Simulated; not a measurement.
Values are calculated unless marked as measured or tabulated.
The lawrencium ion Lr31+, 72 electrons, occupied as [Xe] 4f14 5d4.

Level of theory: scalar-relativistic Kohn-Sham, exchange-only LDA, spin-polarised, spherical densities, point nucleus; open shells are filled with parallel spins first (spin-orbit coupling, left out, can overturn this in heavy ions) (a radial shooting solver on a logarithmic mesh with Libxc functionals).

Energy parts (hartree):
| part | energy |
|---|---|
| total | -37110.3449 |
| kinetic | 46593.7666 |
| electron-nucleus | -94181.0382 |
| Hartree | 10994.0922 |
| exchange | -517.1656 |

Orbitals (lengths in bohr, moments of r in powers of bohr; r(max) is where P^2 peaks; r(90%) holds 90 % of the orbital's charge):
orbital  occ.  eigenvalue (hartree)  r(90%)  <1/r>    r(max)      <r>
1s up       1             -5702.086  0.0214  154.7  0.006458  0.01138
1s down     1             -5702.084  0.0214  154.7  0.006458  0.01138
2s up       1             -1143.056  0.0752  36.44   0.04004  0.04778
2s down     1             -1143.000  0.0752  36.44   0.04004  0.04778
2p up       3             -909.4405  0.0761  27.98   0.03567  0.04634
2p down     3             -909.3891  0.0761  27.98   0.03567  0.04634
3s up       1             -323.3218   0.182  13.22    0.1145   0.1238
3s down     1             -323.2891   0.182  13.22    0.1145   0.1238
3p up       3             -260.1439   0.196  10.90    0.1206   0.1311
3p down     3             -260.1099   0.196  10.90    0.1206   0.1311
3d up       5             -215.5067   0.185  9.962   0.09912   0.1200
3d down     5             -215.4603   0.185  9.961   0.09913   0.1200
4s up       1             -111.1490   0.377  5.824    0.2531   0.2641
4s down     1             -111.0920   0.377  5.823    0.2532   0.2641
4p up       3             -90.49261   0.417  4.927    0.2767   0.2898
4p down     3             -90.43470   0.417  4.927    0.2767   0.2897
4d up       5             -73.40660   0.438  4.450    0.2784   0.2980
4d down     5             -73.33918   0.438  4.452    0.2784   0.2978
4f up       7             -56.60482   0.433  4.124    0.2355   0.2841
4f down     7             -56.53789   0.432  4.127    0.2355   0.2838
5s up       1             -49.17838   0.714  2.842    0.5022   0.5114
5s down     1             -48.93832   0.713  2.852    0.5012   0.5103
5p up       3             -41.84374   0.793  2.464    0.5576   0.5665
5p down     3             -41.56900   0.792  2.470    0.5566   0.5656
5d up       4             -35.15334   0.865  2.208    0.5999   0.6116
5d down     0             -34.86739   0.865  2.211    0.5988   0.6111

The highest occupied level is 5d up at -956.57 eV. For comparison, the ionisation energy in NIST's Atomic Spectra Database is 985 eV (theoretical). In exact Kohn-Sham theory the highest level is minus the ionisation energy, but local and semilocal functionals leave it too shallow, through self-interaction and a potential that decays too fast; potentials with the right tail come closer.

Cost: the run behind this took 0.31 s of wall time on one thread (processor not recorded).
